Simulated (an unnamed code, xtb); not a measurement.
One start relaxed at several levels (xtb for GFN2-xTB, else the unnamed code in def2-TZVP; the unnamed code runs restricted): Si(OH)4, start shape: seesaw.

```xyz
9

Si     0.3594    -0.2189     0.0469
O      0.8849     0.8951     1.2195
H      1.0580     0.5168     2.0957
O     -0.1661    -1.3329    -1.1256
H     -0.3392    -0.9547    -2.0019
O      0.2696     1.0322    -1.1015
H      0.5197     1.9096    -0.7721
O     -0.9942    -0.5907     1.0068
H     -1.5921    -1.2563     0.6321
```
Charge 0, spin multiplicity 1.

Bonds are judged by distance (1.2 times the sum of covalent radii, 1.32 for bridging hydrogen, 1.5 where pieces are held stiffly; atoms across a flat four-ring of two O, N, S or halogen bridges, and doubly bridged s-block atoms, are not joined).

| level | first stationary point | lowering from it (kcal/mol) | final structure | point group | O–Si bonds (Å) | O–H bonds (Å) | lowest mode (cm⁻¹) | rough cost (core-s, shared machine) |
|---|---|---|---|---|---|---|---|---|
| GFN2-xTB | minimum | 0.0 | same bonds, tetrahedral | S4 | 1.625 | 0.952 | 203 | - |
| PBE | minimum | 0.0 | same bonds, tetrahedral | S4 | 1.649 | 0.970 | 187 | 300 |
| PBE0 | minimum | 0.0 | same bonds, tetrahedral | S4 | ___ | ___ | ___ | 400 |

**Question.** Estimate the withheld PBE0 entries.

**Answer.** 
- PBE0, O–Si bonds (Å): 1.631
- PBE0, O–H bonds (Å): 0.958
- PBE0, lowest mode (cm⁻¹): 193
